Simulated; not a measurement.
Consider the substitution at a C–C bond: `FCCCOCF` + H–F → `FCOCF` + `CCF`.

Calculated with an electronic-structure code (gas phase, PBE0-D4/def2-TZVP geometries, no zero-point term in ΔE). CCSD(T)/CBS is the MP2 limit (def2-TZVPP, def2-QZVPP) plus CCSD(T) − MP2 in def2-TZVPP, frozen cores. This one scheme is used for every species. Functionals use def2-TZVPP. B3LYP here is the variant with VWN-RPA as its local correlation; programs differ in this. One conformer a species, not always the lowest.

| level | ΔE (kJ/mol) | difference from CCSD(T)/CBS |
| --- | --- | --- |
| PBE0-D4 | 17.9 | -9.3 |
| B3LYP-D4 | 12.6 | -14.6 |
| ωB97M-V | 16.1 | -11.1 |
| B2PLYP | 11.0 | -16.2 |
| PBE0 | 11.4 | -15.8 |
| B3LYP | 1.3 | -25.9 |
| MP2/def2-TZVPP | 30.4 | 3.2 |
| SCS-MP2/def2-TZVPP | 21.2 | -6.0 |
| HF/def2-QZVPP | -6.4 | -33.6 |
| SCS-MP2/def2-QZVPP | 24.0 | -3.2 |
| CCSD(T)/CBS | 27.2 | 0 |

Largest T1 diagnostic among the species: 0.012.

The D4 term adds +11.2 kJ/mol with B3LYP and +6.5 kJ/mol with PBE0; it sums over pairs of atoms, weighted by their polarisabilities, and B3LYP, whose exchange is more repulsive, gets the larger term. In def2-TZVPP, CCSD(T) changes the Hartree–Fock value by +28.9 kJ/mol (the triples alone add +2.7 kJ/mol) and MP2 changes it by +36.8 kJ/mol. From PBE to PBE0 (25 % exact exchange), in def2-TZVPP and without D4, ΔE moves by +3.3 kJ/mol.

CCSD(T)/CBS has its own doubt, a few kJ/mol and more with outer-core shells, so smaller differences from it don't rank the levels.

Wall-clock times of runs on species here (2 to 9 atoms): CCSD(T)/def2-QZVPP single point, 0.75 s; PBE0-D4/def2-TZVP vibrational analysis (3 runs), 1.2 to 60 s each. They ran on 2 threads (processor not recorded). The program was a development build.
